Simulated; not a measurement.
CH$_{6}$AlClOSi (`[SiH3]O[CH2][AlH][Cl]`), relaxed with RKS PBE-D4/def2-SVP from a rough embedded geometry. The force threshold is 0.03 eV/Å; the program also tests the step.

The species carries charge 0 and has multiplicity 1.

Start:

```xyz
11

Si    0.801   -1.246   -0.946
O     1.270    0.062   -0.002
C     0.275    1.016   -0.033
Al   -1.078    0.855    1.470
Cl   -3.166    0.502    1.086
H     0.705   -0.923   -2.388
H    -0.499   -1.824   -0.515
H     1.809   -2.336   -0.857
H     0.685    2.014    0.151
H    -0.312    1.102   -0.985
H    -0.489    0.778    3.019
```

```
         step  energy (eV)  largest force (eV/Å)  largest move (Å)
            1  -30153.0211                 2.242             0.000
            2  -30153.2521                 1.185             0.122
            3  -30153.2989                 0.368             0.053
            4  -30153.3151                 0.209             0.200
            5  -30153.3284                 0.072             0.050
            6  -30153.3322                 0.068             0.071
            7  -30153.3392                 0.117             0.194
            8  -30153.3520                 0.202             0.198
            9  -30153.3697                 0.372             0.183
           10  -30153.4261                 0.441             0.194
           11  -30153.4661                 0.521             0.195
           12  -30153.4784                 0.392             0.097
           13  -30153.4821                 0.234             0.073
14 (rejected)  -30153.4753                 0.299             0.068
           15  -30153.4856                 0.029             0.033
```

End:

```xyz
11

Si    0.762   -1.201   -0.782
O     1.347    0.316   -0.408
C     0.286    1.278   -0.136
Al   -0.971    0.389    1.156
Cl   -3.078    0.503    0.843
H     0.167   -1.329   -2.156
H    -0.438   -1.370    0.191
H     1.791   -2.250   -0.506
H     0.766    2.174    0.315
H    -0.183    1.622   -1.087
H    -0.450   -0.133    2.570
```

Hardware: 4 threads of an Arm Neoverse V2 on a shared host. Wall time 20 s, peak host memory 0.19 GiB.
